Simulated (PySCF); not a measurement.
These compounds are isomers of formula C5H6FNSi.

A. `C=C(/C=C/C#N)[SiH2]F`
B. SMILES N#C[C@H]1C/C(=C\F)[SiH2]1
C. SMILES C(C#C[SiH2][C@@H](C)F)#N
D. `InChI=1S/C5H6FNSi/c1-5(6)2-3-8-4-7/h2-3H,1,8H2/b3-2+`
E. SMILES C(=C)(/C=C\C#N)[SiH2]F

Spectrum 1. 1H NMR (300 MHz, computed): δ 6.58 (m, 1H), 5.31 (m, 1H), 5.29 (m, 1H), 3.50 (m, 1H), 3.31 (m, 1H), 2.41 (m, 1H). 13C{1H} NMR (computed): δ 162.7 (CH), 126.4 (C), 115.5 (C), 34.7 (CH2), 6.8 (CH).

Spectrum 2. 1H NMR (300 MHz, computed): δ 6.98 (m, 1H), 6.68 (m, 1H), 6.66 (m, 1H), 5.87 (m, 2H), 5.25 (d, 1H). 13C{1H} NMR (computed): δ 163.9 (CH), 151.5 (CH2), 150.1 (C), 124.3 (C), 100.8 (CH).

Spectrum 3. 1H NMR (300 MHz, computed): δ 5.21 (m, 1H), 4.65 (m, 1H), 4.33 (m, 1H), 1.72 (m, 3H). 13C{1H} NMR (computed): δ 111.1 (C), 90.3 (C), 90.1 (C), 88.7 (CH), 21.9 (CH3).

Spectrum 4. 1H NMR (300 MHz, computed): δ 7.28 (m, 1H), 6.48 (m, 1H), 6.22 (m, 1H), 5.71 (d, 1H), 5.39 (m, 2H). 13C{1H} NMR (computed): δ 162.0 (CH), 150.8 (C), 148.0 (CH2), 123.1 (C), 109.1 (CH).

Spectrum 5. 1H NMR (300 MHz, computed): δ 7.08 (m, 1H), 6.25 (m, 1H), 5.36 (m, 1H), 5.02 (m, 1H), 4.84 (d, 2H). 13C{1H} NMR (computed): δ 172.4 (C), 150.6 (CH), 122.7 (CH), 122.5 (C), 106.3 (CH2).

[PySCF 2.14: NMR shieldings at PBE0/pcSseg-1/GIAO; coordinates at the GFN2-xTB level; one conformer; averaged over atoms made equivalent by symmetry, fast rotation or ring inversion; relativity neglected; isolated molecule]

Chemical shifts δ = σref − σ; 1H (σ = 31.72 ppm) and 13C (σ = 186.93 ppm) vs TMS, all at this level. Splittings of carbon signals by F and P are missing where no couplings were computed. Where no couplings were computed, multiplicities follow the n + 1 count of equivalent neighbours, and m marks all less simple cases (inequivalent or close neighbours, rings, F or P nearby). Shifts are as computed. Against solution values, carbons near 30 ppm lie about +3 ppm off and those near 130 ppm about +5 ppm. Of 1211 compounds with measured shifts, 218 miss one by over three times the rms of a fit or turn the order of signals round; such compounds aren't used in these exercises.

Which spectrum belongs to which compound?

Answers

1–B, 2–E, 3–C, 4–A, 5–D.

- Spectrum 1 (B): 5 13C signals; δC 162.7 is an alkene CH; δC 126.4 is a nitrile carbon.
- Spectrum 2 (E): 5 13C signals; δC 163.9 is an alkene CH; δC 151.5 is a terminal =CH2 carbon.
- Spectrum 3 (C): 5 13C signals; δC 111.1 is a nitrile carbon; δC 90.3 is an alkyne carbon.
- Spectrum 4 (A): 5 13C signals; δC 162.0 is an alkene CH; δC 150.8 is a fully substituted alkene carbon.
- Spectrum 5 (D): 5 13C signals; δC 150.6 is an alkene CH; δC 122.7 is an alkene CH.

Run times: 5 timed runs behind this (PBE0/pcSseg-1 NMR shielding; inputs of 14 atoms) took 36 to 56 s of wall time each (median 39 s), on one thread of Arm Neoverse N1. The hosts were shared with other jobs.
